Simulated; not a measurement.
**A barrier at the coupled-cluster level**

Start structure (C2H8AlNO, singlet), relaxed at PBE0-D4/def2-TZVP:

```csv
atom,x (Å),y (Å),z (Å)
Al1,-0.8716,0.4021,-0.1602
N2,0.0001,-1.0711,-0.6226
C3,1.3381,-1.4647,-0.2371
C4,-0.0745,1.7420,0.9972
H5,0.6027,1.3054,1.7358
O6,-2.4476,0.6723,-0.7418
H7,-0.4297,-1.7548,-1.2271
H8,1.3558,-2.4114,0.3172
H9,2.0102,-1.5723,-1.0976
H10,1.7771,-0.7055,0.4151
H11,-0.8455,2.3002,1.5340
H12,0.5047,2.4685,0.4190
H13,-2.9197,0.0895,-1.3320
```

The step: C₂H₈AlNO ([CH3][NH][Al]([CH3])[OH]) → CH₃AlO ([CH2][Al][OH]) + CH₅N ([CH3][NH2]) (still joined by a long Al–N bond); bonds formed: N2–H5; bonds broken: C4–H5; bonds weakened to dative contacts: Al1–N2. Computed with an electronic-structure code (basis: def2-TZVPP and def2-QZVPP); correlated methods freeze the cores. Extrapolation: Hartree–Fock as exp(−7.88 √X), correlation as X^−2.97. Energies below are by CCSD(T) at an estimated basis limit (MP2 extrapolated from triple and quadruple zeta, plus CCSD(T) − MP2 in triple zeta).

(1) What are the electronic barrier and the energy of the step, from the start structure to the end structure? (To be estimated.)

T1 diagnostic: at most 0.014. The start structure is not quite a true minimum (one mode of 27i cm⁻¹).

Results:

(1) By the calculation: Barrier 3.142 eV; step energy 2.330 eV (uphill); reverse barrier, their difference, 0.811 eV. Barrier and step energy count from the start structure, the reverse barrier from the end structure.

The saddle point: One imaginary mode of 1310i cm⁻¹.
| pair | start (Å) | saddle (Å) | end (Å) |
| --- | --- | --- | --- |
| N2–H5 | 3.40 | 1.23 | 1.02 |
| Al1–N2 | 1.77 | 1.95 | 2.00 |
| C4–H5 | 1.09 | 1.61 | 3.02 |

Zero-point energy (harmonic, PBE0-D4): ZPE is 2.819 eV at the start and 2.704 eV at the saddle, so the barrier goes from 3.142 to 3.026 eV.

Labels in which every atom is bracketed show which atoms are joined, not bond orders.

For scale, one of the runs: CCSD(T)/def2-TZVPP, 278 basis functions, launched by `dft run in.yaml --threads 8 --pin off --events-out ev --progress --plain --max-ram 19148MiB`. The run took 66 s on 8 CPU threads of a Oxide Virtual Turin-like (shared host), with 7.9 GiB of host memory at its peak.
